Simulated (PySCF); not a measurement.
A series of related compounds: SMILES C[CH]1=[CH2]->[Cu]<-12[O]C(=CC(=[O]->2)C(F)(F)F)C(F)(F)F, C$_{8}$H$_{7}$CuF$_{6}$O$_{2}$; Cu(hfac)(vtms), C$_{10}$H$_{13}$CuF$_{6}$O$_{2}$Si; SMILES [O+]#[C-]->[Cu]1[O]C(=CC(=[O]->1)C(F)(F)F)C(F)(F)F, C$_{6}$HCuF$_{6}$O$_{3}$.

Isolated molecule, fast rotation and ring inversion assumed for equivalent nuclei, one computed conformer, relativity neglected. Shieldings: GIAO PBE0/pcSseg-1 (pcSseg-2 on Cu); PBE0-D3(BJ)/def2-SVP geometry; PySCF.

References, each an isolated molecule treated in the same way: ¹⁹F (σref 177.25) against CFCl3.

Task: How does the ⁶³Cu shielding change along the series?

Result: 
```tsv
compound	change	σ (ppm)	HOMO–LUMO gap (eV)
Cu(hfac)(C3H6)	donor: vtms to C3H6	455	5.14
Cu(hfac)(vtms)	base	440	5.11
Cu(hfac)(CO)	donor: vtms to CO	518	5.26
```

Task: How does the ¹⁹F shift change along the series?

Result: 
| compound | change | δ (ppm) | HOMO–LUMO gap (eV) |
| --- | --- | --- | --- |
| Cu(hfac)(C3H6) | donor: vtms to C3H6 | -91.4 | 5.14 |
| Cu(hfac)(vtms) | base | -91.7 | 5.11 |
| Cu(hfac)(CO) | donor: vtms to CO | -89.8 | 5.26 |

Timing: 3 timed runs behind this (PBE0/pcSseg-1 Cu:pcSseg-2 NMR shielding; inputs of 17 to 33 atoms) took 1.8 to 4 min of wall time each, on 2 threads of various Intel Xeon processors. The hosts were shared, so the times are rough.
